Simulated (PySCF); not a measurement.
Telling isomers of C$_{6}$H$_{7}$ClP$_{2}$ apart by NMR

- σ from GIAO-PBE0/pcSseg-1
- structure optimised with GFN2-xTB
- run in PySCF
- single conformer, no solvent, equivalent nuclei averaged, relativity neglected

Referencing at the same level of theory: $^{1}$H, $^{13}$C against TMS. Splittings of carbon signals by F and P are missing where no couplings were computed. Where no couplings were computed, multiplicities follow the n + 1 count of equivalent neighbours, and m marks all less simple cases (inequivalent or close neighbours, rings, F or P nearby). Shifts are as computed. Against solution values, carbons near 30 ppm lie about +3 ppm off and those near 130 ppm about +5 ppm; carbons on Cl a further +6 ppm (rms about the fit 2.1 ppm; single classes can miss by 10 ppm). Of 1328 compounds with measured shifts, 309 miss one by over three times the rms of a fit or turn the order of signals round; such compounds aren't used in these exercises. Signals without a measured value on file couldn't be tested in this way; 1H shifts scatter by 0.2 ppm about their fit, and single ones miss by 0.5 ppm. Carbons bonded to Cl come out too deshielded.

(1) Tabulate the signals of `Cc1cpc(Cl)c(C)p1`, `Cc1cpc(Cl)pc1C` and their relative energies.

(2) What is the quickest way to tell Cc1cpc(Cl)c(C)p1 from Cc1cpc(Cl)pc1C?

Answers

(1) 
| SMILES | carbon types | δC | δH | E rel. (kcal/mol) |
| --- | --- | --- | --- | --- |
| Cc1cpc(Cl)c(C)p1 | 3×C 1×CH 2×CH3 | 182.2, 179.2, 178.6, 169.0, 29.1, 28.3 | 9.30 (m, 1H), 2.98 (m, 3H), 2.90 (m, 3H) | 0.0 |
| Cc1cpc(Cl)pc1C | 3×C 1×CH 2×CH3 | 220.5, 179.5, 167.3, 145.7, 28.2, 28.1 | 9.00 (m, 1H), 2.77 (m, 3H), 2.58 (s, 3H) | 0.5 |

Energies are electronic energies at PBE0/pcSseg-1 on these geometries, without zero-point or thermal terms, each for the one conformer computed, which needn't be the lowest.

(2) Both give the same number of carbon signals, with the same numbers of each carbon type, so the positions decide. The first has a ring carbon next to a ring phosphorus (C) at 182.2 ppm, the second a ring carbon next to a ring phosphorus (C) at 220.5 ppm.

Of two timed runs behind this (PBE0/pcSseg-1 NMR shielding; inputs of 16 atoms), the shorter took 36 s of wall time and the longer 2.1 min, on one thread of Arm Neoverse V2 (where recorded). Some hosts were shared, so the times are rough.
